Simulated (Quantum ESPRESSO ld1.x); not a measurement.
Md, 101 electrons, occupied as [Rn] 5f13 7s2. All-electron calculation, Dirac Kohn-Sham, relativistic LDA (MacDonald-Vosko exchange, VWN5 correlation), spin-unpolarised, spherical densities, point nucleus; open shells fill j = l - 1/2 first. Program: ld1.x of Quantum ESPRESSO 7.5.

Radial electron density D(r) = 4 pi r^2 rho(r):

| r (bohr) | D(r) (e/bohr) |
|---|---|
| 0.0009424 | 36.67 |
| 0.001298 | 52.56 |
| 0.001802 | 73.90 |
| 0.002481 | 99.21 |
| 0.003417 | 126.6 |
| 0.004705 | 150.8 |
| 0.006479 | 164.6 |
| 0.008923 | 162.5 |
| 0.01239 | 148.8 |
| 0.01706 | 143.6 |
| 0.02349 | 164.9 |
| 0.03235 | 195.6 |
| 0.04455 | 190.6 |
| 0.06135 | 163.9 |
| 0.08517 | 184.1 |
| 0.1173 | 190.9 |
| 0.1615 | 136.6 |
| 0.2224 | 143.2 |
| 0.3063 | 127.4 |
| 0.4218 | 63.39 |
| 0.5809 | 53.22 |
| 0.8064 | 39.36 |
| 1.111 | 21.93 |
| 1.529 | 10.84 |
| 2.106 | 3.887 |
| 2.9 | 1.343 |
| 3.994 | 0.6106 |
| 5.545 | 0.1959 |
| 7.636 | 0.02859 |
| 10.52 | 0.001410 |

D(r) has 4 maxima, at r = 0.00731, 0.0368, 0.104, 0.251 bohr, and minima at 0.0157, 0.0644, 0.181 bohr, inside which lie 2.12, 10.74, 30.25 electrons.

The run behind this took 1.1 s of wall time on one thread of Intel Xeon at 2.6 GHz. The host was shared with other jobs, which can slow a run.
